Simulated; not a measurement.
Two isomers of C3H6OSi: A = `C[SiH]1C=CO1`, B = `O=C1CC[SiH2]1`.

Calculated with an electronic-structure code (gas phase, PBE0-D4/def2-TZVP geometries, no zero-point term in ΔE). CCSD(T)/CBS adds triple-zeta CCSD(T) − MP2 to the extrapolated MP2 energy (def2 sets, frozen cores). DFT in def2-TZVPP. B3LYP here is the variant with VWN-RPA as its local correlation; programs differ in this.

(1) Which is lower in electronic energy at CCSD(T)/CBS, and by how much? (An estimate is asked.)

(2) Give E(B) − E(A) in kJ/mol with HF/def2-TZVPP, B2PLYP, PBE-D4, CCSD/def2-TZVPP, CCSD(T)/def2-TZVPP, B3LYP, B3LYP-D4. (Best estimate.)

Largest T1 diagnostic: 0.015.

Answers

(1) Computed: A, by 111.2 kJ/mol.

(2) Computed: HF/def2-TZVPP 110.4, B2PLYP 106.7, PBE-D4 89.5, CCSD/def2-TZVPP 107.5, CCSD(T)/def2-TZVPP 106.4, B3LYP 101.4, B3LYP-D4 100.0. None reverses the order clearly.

From PBE to PBE0 (25 % exact exchange), in def2-TZVPP and without D4, E(B) − E(A) moves by +8.8 kJ/mol.

Wall times of runs on species here (11 atoms): PBE-D4/def2-TZVPP single point (2 runs), 1.7 to 2.3 s each; PBE0-D4/def2-TZVP vibrational analysis, 2.2 min. They ran on 4 threads of Arm Neoverse V2 or virtual AMD Turin. The hosts were shared, and the program was a development build.
